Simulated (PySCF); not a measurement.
Isomers of C3H11NSi2, mass 117.043 u with the commonest isotopes. Method: PySCF, PBE0-D3(BJ)/def2-SVP geometry optimisation, gas phase. One conformer each, none proved a minimum here; rigid rotors.

Question: Order these by rotational constant A, largest first.
A. `[SiH3:1][SiH2:2][NH:3][CH:4]1[CH2:5][CH2:6]1` with Si1–Si2–N3–C4 175°, Si2–N3–C4–C5 -138°
B. `[CH2:1]=[C:2]([CH3:3])[SiH2:4][NH:5][SiH3:6]` with C1–C2–Si4–N5 -2°, C2–Si4–N5–Si6 -83°
C. `[CH3:1][NH:2][SiH:3]1[CH2:4][SiH2:5][CH2:6]1` with C1–N2–Si3–C4 -165°
D. `[CH3:1][NH:2][CH:3]1[SiH2:4][CH2:5][SiH2:6]1` with C1–N2–C3–Si4 -173°, N2–C3–Si4–C5 144°, C3–Si4–C5–Si6 -20°, Si4–C5–Si6–C3 20°, N2–C3–Si6–C5 -144°
E. `[NH2:1][Si@H:2]1[CH2:3][CH2:4][CH2:5][SiH2:6]1` with H–N1–Si2–C3 72° and -148°, N1–Si2–C3–C4 80°, Si2–C3–C4–C5 55°, C3–C4–C5–Si6 -52°, C4–C5–Si6–Si2 23°

Answer: A (6430 MHz), C (4791 MHz), B (4491 MHz), D (3721 MHz), E (2948 MHz).

Question: Order these by rotational constant B, smallest first.
A. `[NH2:1][Si@H:2]1[CH2:3][CH2:4][CH2:5][SiH2:6]1` with H–N1–Si2–C3 72° and -148°, N1–Si2–C3–C4 80°, Si2–C3–C4–C5 55°, C3–C4–C5–Si6 -52°, C4–C5–Si6–Si2 23°
B. `[SiH3:1][SiH2:2][NH:3][CH:4]1[CH2:5][CH2:6]1` with Si1–Si2–N3–C4 175°, Si2–N3–C4–C5 -138°
C. `[CH3:1][NH:2][CH:3]1[SiH2:4][CH2:5][SiH2:6]1` with C1–N2–C3–Si4 -173°, N2–C3–Si4–C5 144°, C3–Si4–C5–Si6 -20°, Si4–C5–Si6–C3 20°, N2–C3–Si6–C5 -144°
D. `[CH3:1][NH:2][SiH:3]1[CH2:4][SiH2:5][CH2:6]1` with C1–N2–Si3–C4 -165°
E. `[CH2:1]=[C:2]([CH3:3])[SiH2:4][NH:5][SiH3:6]` with C1–C2–Si4–N5 -2°, C2–Si4–N5–Si6 -83°

Answer: B (908.2 MHz), E (1137 MHz), D (1378 MHz), C (1668 MHz), A (2020 MHz).

Question: Order these by rotational constant C, smallest first.
A. `[CH3:1][NH:2][CH:3]1[SiH2:4][CH2:5][SiH2:6]1` with C1–N2–C3–Si4 -173°, N2–C3–Si4–C5 144°, C3–Si4–C5–Si6 -20°, Si4–C5–Si6–C3 20°, N2–C3–Si6–C5 -144°
B. `[CH2:1]=[C:2]([CH3:3])[SiH2:4][NH:5][SiH3:6]` with C1–C2–Si4–N5 -2°, C2–Si4–N5–Si6 -83°
C. `[NH2:1][Si@H:2]1[CH2:3][CH2:4][CH2:5][SiH2:6]1` with H–N1–Si2–C3 72° and -148°, N1–Si2–C3–C4 80°, Si2–C3–C4–C5 55°, C3–C4–C5–Si6 -52°, C4–C5–Si6–Si2 23°
D. `[SiH3:1][SiH2:2][NH:3][CH:4]1[CH2:5][CH2:6]1` with Si1–Si2–N3–C4 175°, Si2–N3–C4–C5 -138°

Answer: D (865.3 MHz), B (996.3 MHz), A (1234 MHz), C (1473 MHz).

| SMILES | point group | Ia (u·Å²) | Ib (u·Å²) | Ic (u·Å²) | κ | μa (D) | μb (D) | μc (D) |
| --- | --- | --- | --- | --- | --- | --- | --- | --- |
| [SiH3][SiH2]NC1CC1 | C1 | 78.60 | 556.46 | 584.02 | -0.98 | 0.89 | 0.49 | 0.57 |
| CNC1[SiH2]C[SiH2]1 | C1 | 135.83 | 303.04 | 409.46 | -0.65 | 0.26 | 0.30 | 1.06 |
| C=C(C)[SiH2]N[SiH3] | C1 | 112.54 | 444.67 | 507.24 | -0.92 | 0.41 | 0.15 | 0.80 |
| N[Si@H]1CCC[SiH2]1 | C1 | 171.44 | 250.21 | 343.19 | -0.26 | 0.96 | 0.47 | 0.41 |
| CN[SiH]1C[SiH2]C1 | C1 | 105.49 | 366.77 | 408.71 | -0.92 | 1.32 | 0.40 | 0.35 |

Run times: 5 timed runs behind this (PBE0-D3(BJ)/def2-SVP geometry optimisation; inputs of 17 atoms) needed 51 s to 4 min of wall time each (median 2.8 min), on one thread (processor not recorded).
